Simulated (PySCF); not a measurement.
**Electron correlation in Po²⁺ (polonium, charge +2)**

[Xe] 4f14 5d10 6s2 6p2, high-spin 3P determinant. Calculation: PySCF 2.14, in cc-pVDZ-PP with ECP60MDF (4s3p2d, 23 functions); scalar relativity through the core potential. Frozen: 5s2 5p6 5d10; 4 electrons correlated.

MP2 pair energies summed by pair of shells (mhartree):

```csv
pair,energy,share (%)
6s-6p,-17.16,61.1
6s-6s,-8.10,28.8
6p-6p,-2.84,10.1
```

Total MP2 correlation energy: -28.09 mhartree.

Same-spin part -4.98 and opposite-spin part -23.11 mhartree; SCS-MP2 scales them by 1/3 and 6/5 to -29.39 mhartree.

```
  level  correlation energy (mhartree)
   CCSD                         -37.98
    (T)                          -0.25
CCSD(T)                         -38.23
```

Diagnostics: T1 = 0.0050, D1 = 0.0116, largest double amplitude 0.072.

Spin-orbit coupling is strong in this species (close to jj coupling), so the high-spin LS determinant is a model state, not a physical level.

Cost of the coupled-cluster step: 0.07 s of wall time on 1 thread of Neoverse-V2 (shared host), for 4 correlated electrons.

Spin-orbit coupling is strong in this species, so the high-spin LS determinant is a model state.
